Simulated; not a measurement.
Compare A (`C[N]([SiH3])[GaH2]`) with its isomer B (`C[SiH2][GaH][NH2]`).

Gas-phase electronic energies from the program, PBE0-D4/def2-TZVP geometries. CCSD(T)/CBS is the MP2 limit (def2-TZVPP, def2-QZVPP) plus CCSD(T) − MP2 in def2-TZVPP, frozen cores. Functionals use def2-TZVPP. B3LYP here is the variant with VWN-RPA as its local correlation; programs differ in this. For Ga outer-core shells are correlated without core-valence functions, which leaves a few kJ/mol of doubt a bond. Scalar relativity is left out up to krypton. One conformer a species, not always the lowest.

(1) Which is lower in electronic energy at CCSD(T)/CBS, and by how much? (Best estimate.)

(2) Give E(B) − E(A) in kJ/mol with MP2/def2-TZVPP, B2PLYP, B3LYP-D4, HF/def2-TZVPP, B3LYP, CCSD(T)/def2-SVP, BLYP-D4. (Estimate.)

(3) Does the order hold for the free energy at 298.15 K (harmonic terms from PBE0-D4)? (Estimate.)

Largest T1 diagnostic: 0.014.

## Answers

(1) The program gave: B, by 45.9 kJ/mol.

(2) The program gave: MP2/def2-TZVPP -36.7, B2PLYP -43.2, B3LYP-D4 -42.5, HF/def2-TZVPP -29.9, B3LYP -49.4, CCSD(T)/def2-SVP -25.3, BLYP-D4 -43.2. None reverses the order clearly.

(3) The program gave: Yes: G(B) − G(A) = -41.9 kJ/mol, for one conformer each. Modes under 60 cm⁻¹, often nearly free rotors, make the harmonic entropy too high.

In def2-TZVPP, CCSD(T) changes the Hartree–Fock value by −10.1 kJ/mol (the triples alone add −0.2 kJ/mol) and MP2 changes it by −6.9 kJ/mol. From BLYP to BHLYP (50 % exact exchange), in def2-TZVPP and without D4, E(B) − E(A) moves by +11.9 kJ/mol.

Wall times of runs on species here (12 atoms): BLYP-D4/def2-TZVPP single point (2 runs), 2.3 to 2.6 s each; B3LYP-D4/def2-TZVPP single point (2 runs), 6 s each; PBE0-D4/def2-TZVP relaxation (2 runs), 30 s to 2.2 min each; CCSD(T)/def2-TZVPP single point (2 runs), 3.5 to 3.8 min each. They ran on 4 threads of Arm Neoverse V1 or Arm Neoverse V2. The hosts were shared, and the program was a development build.
